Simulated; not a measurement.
Md I, configuration [Rn] 5f13 7s2. All-electron calculation, Dirac Kohn-Sham, PBE, spin-unpolarised, spherical densities, finite nucleus; open shells are shared between the two j in proportion to 2j + 1; Fermi nuclear charge, rms radius 5.89 fm (estimated from 0.836 A^(1/3) + 0.57 fm). Program: a radial shooting solver on a logarithmic mesh with Libxc functionals.

Radial electron density D(r) = 4 pi r^2 rho(r):

```
   r/bohr * D(r) (the largest magnitude, 200, reaches the edge; | marks zero)
 0.002112 |                       *
 0.002908 |                              *
 0.004005 |                                      *
  0.00556 |                                           *
 0.007656 |                                             *
  0.01054 |                                          *
  0.01452 |                                       *
  0.02016 |                                         *
  0.02776 |                                                  *
  0.03823 |                                                      *
  0.05264 |                                               *
   0.0725 |                                             *
   0.1006 |                                                      *
   0.1386 |                                            *
   0.1909 |                                   *
   0.2628 |                                        *
   0.3649 |                       *
   0.5025 |              *
    0.692 |            *
   0.9529 |       *
    1.312 |   *
    1.822 | *
    2.509 |*
    3.455 *
    4.758 *
    6.605 *
    9.096 *
    12.53 *
```

D(r) has 4 maxima, at r = 0.00730, 0.0364, 0.104, 0.251 bohr, and minima at 0.0157, 0.0643, 0.180 bohr, inside which lie 2.13, 10.76, 30.25 electrons.

The calculation behind this took 0.2 s of wall time on one thread (processor not recorded).
